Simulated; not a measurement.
Input (B3LYP-D3(BJ)/def2-TZVP):

Input:
```yaml
crystal:
  periodic: [false, false, false]
  atoms:
    - {symbol: F, position_ang: [1.79343989, -0.56754376, -0.02876031]}
    - {symbol: C, position_ang: [0.84369965, 0.56482158, -0.05143351]}
    - {symbol: C, position_ang: [-0.38040877, 0.04330021, 0.00035842]}
    - {symbol: F, position_ang: [-1.48750590, 0.90604879, -0.00734816]}
    - {symbol: H, position_ang: [-0.75065018, -0.99403014, 0.05207171]}
basis:
  gaussian:
    orbitals: def2-TZVP
hamiltonian:
  xc: b3lyp
  dispersion: d3bj
total_charge: -1
relax: {f_tol: 0.002, max_steps: 150}
```

Output:

```
Functional definition: B3LYP
integrals: 0.03 GiB planned
716 factors; their error is unknown
mean field: 0.36 GiB planned
mean field evaluation 1: about -7521.9737 eV, gradient 4.2e1 eV
mean field evaluation 2: about -7517.4949 eV, gradient 6.7e1 eV
mean field evaluation 4: about -7525.2691 eV, gradient 3.1e0 eV
mean field evaluation 8: about -7525.3043 eV, gradient 3.7e-1 eV
mean field evaluation 16: about -7525.3045 eV, gradient 2.0e-5 eV
mean field -7525.30445910 eV, -276.5498380372 hartree, gradient 2.0e-5 eV, S^2 0.000000; 0 other end points of the search recorded, 0 dependent functions left out
the calculation of the forces begins
reference -7525.30463571 eV, -276.5498445278 hartree; 16, 16 occupied and 114, 114 virtual orbitals, 716 factors
relax step   1: F+E_penalty+E_count = -7525.40105532 eV  Δ(F+E_penalty+E_count) = +0.000e0 eV  max|allowed force component| = 4.579e-1 eV/Å  Δτ_max = 0.0000 Å  (27 SCF iters, accepted)
these checks for a lower state are left out or cut short: starts, cluster_reference, orbital_swaps, neighbouring_geometries, increment
integrals: 0.03 GiB planned
716 factors; their error is unknown
mean field: 0.36 GiB planned
mean field -7525.31411404 eV, -276.5501928500 hartree, gradient 1.2e-5 eV, S^2 0.000000; 0 other end points of the search recorded, 0 dependent functions left out
the calculation of the forces begins
reference -7525.31429093 eV, -276.5501993503 hartree; 16, 16 occupied and 114, 114 virtual orbitals, 716 factors
relax step   2: F+E_penalty+E_count = -7525.41086033 eV  Δ(F+E_penalty+E_count) = -9.805e-3 eV  max|allowed force component| = 2.578e-1 eV/Å  Δτ_max = 0.0208 Å  (33 SCF iters, accepted)
these checks for a lower state are left out or cut short: starts, cluster_reference, orbital_swaps, neighbouring_geometries, increment
integrals: 0.03 GiB planned
716 factors; their error is unknown
mean field: 0.37 GiB planned
mean field -7525.31794622 eV, -276.5503336800 hartree, gradient 1.2e-5 eV, S^2 0.000000; 0 other end points of the search recorded, 0 dependent functions left out
the calculation of the forces begins
reference -7525.31812281 eV, -276.5503401693 hartree; 16, 16 occupied and 114, 114 virtual orbitals, 716 factors
relax step   3: F+E_penalty+E_count = -7525.41478384 eV  Δ(F+E_penalty+E_count) = -3.924e-3 eV  max|allowed force component| = 1.310e-1 eV/Å  Δτ_max = 0.0190 Å  (32 SCF iters, accepted)
these checks for a lower state are left out or cut short: starts, cluster_reference, orbital_swaps, neighbouring_geometries, increment
integrals: 0.03 GiB planned
716 factors; their error is unknown
mean field: 0.37 GiB planned
mean field evaluation 32: about -7525.3009 eV, gradient 4.4e-4 eV
mean field -7525.31818724 eV, -276.5503425374 hartree, gradient 1.2e-5 eV, S^2 0.000000; 0 other end points of the search recorded, 0 dependent functions left out
the calculation of the forces begins
reference -7525.31836356 eV, -276.5503490169 hartree; 16, 16 occupied and 114, 114 virtual orbitals, 716 factors
relax step   4: F+E_penalty+E_count = -7525.41505040 eV  Δ(F+E_penalty+E_count) = -2.666e-4 eV  max|allowed force component| = 3.303e-2 eV/Å  Δτ_max = 0.0030 Å  (34 SCF iters, accepted)
these checks for a lower state are left out or cut short: starts, cluster_reference, orbital_swaps, neighbouring_geometries, increment
integrals: 0.03 GiB planned
716 factors; their error is unknown
mean field: 0.36 GiB planned
mean field -7525.31819236 eV, -276.5503427254 hartree, gradient 1.2e-5 eV, S^2 0.000000; 0 other end points of the search recorded, 0 dependent functions left out
the calculation of the forces begins
reference -7525.31836867 eV, -276.5503492045 hartree; 16, 16 occupied and 114, 114 virtual orbitals, 716 factors
relax step   5: F+E_penalty+E_count = -7525.41505578 eV  Δ(F+E_penalty+E_count) = -5.379e-6 eV  max|allowed force component| = 2.847e-2 eV/Å  Δτ_max = 0.0007 Å  (34 SCF iters, accepted)
these checks for a lower state are left out or cut short: starts, cluster_reference, orbital_swaps, neighbouring_geometries, increment
integrals: 0.03 GiB planned
716 factors; their error is unknown
mean field: 0.36 GiB planned
mean field -7525.31820888 eV, -276.5503433325 hartree, gradient 1.2e-5 eV, S^2 0.000000; 0 other end points of the search recorded, 0 dependent functions left out
the calculation of the forces begins
reference -7525.31838516 eV, -276.5503498106 hartree; 16, 16 occupied and 114, 114 virtual orbitals, 716 factors
relax step   6: F+E_penalty+E_count = -7525.41506545 eV  Δ(F+E_penalty+E_count) = -9.672e-6 eV  max|allowed force component| = 9.676e-3 eV/Å  Δτ_max = 0.0019 Å  (34 SCF iters, accepted)
these checks for a lower state are left out or cut short: starts, cluster_reference, orbital_swaps, neighbouring_geometries, increment
integrals: 0.03 GiB planned
716 factors; their error is unknown
mean field: 0.36 GiB planned
mean field -7525.31821613 eV, -276.5503435988 hartree, gradient 1.2e-5 eV, S^2 0.000000; 0 other end points of the search recorded, 0 dependent functions left out
the calculation of the forces begins
reference -7525.31839242 eV, -276.5503500773 hartree; 16, 16 occupied and 114, 114 virtual orbitals, 716 factors
relax step   7: F+E_penalty+E_count = -7525.41507468 eV  Δ(F+E_penalty+E_count) = -9.231e-6 eV  max|allowed force component| = 5.415e-4 eV/Å  Δτ_max = 0.0012 Å  (34 SCF iters, accepted)
integrals: 0.03 GiB planned
716 factors; their error is unknown
mean field: 0.36 GiB planned
mean field evaluation 64: about -7525.3182 eV, gradient 1.2e-5 eV
mean field -7525.31821613 eV, -276.5503435988 hartree, gradient 1.2e-5 eV, S^2 0.000000; 1 other end points of the search recorded, 0 dependent functions left out
the calculation of the forces begins
reference -7525.31839242 eV, -276.5503500773 hartree; 16, 16 occupied and 114, 114 virtual orbitals, 716 factors
Total energy: -7525.41525097 eV, -276.5539095633 hartree
Atom 0 at     1.757211    -0.577998    -0.027432 Å, force     0.000003     0.000150     0.000021 eV/Å
Atom 1 at     0.849703     0.561670    -0.051457 Å, force    -0.000541    -0.000453    -0.000044 eV/Å
Atom 2 at    -0.383564     0.052220     0.000083 Å, force     0.000355    -0.000028     0.000120 eV/Å
Atom 3 at    -1.496475     0.903161    -0.007010 Å, force     0.000094    -0.000068    -0.000013 eV/Å
Atom 4 at    -0.708301    -0.986456     0.050704 Å, force     0.000090     0.000399    -0.000084 eV/Å
Dipole moment:    -0.454321    -0.427488     0.028811 e Å
```
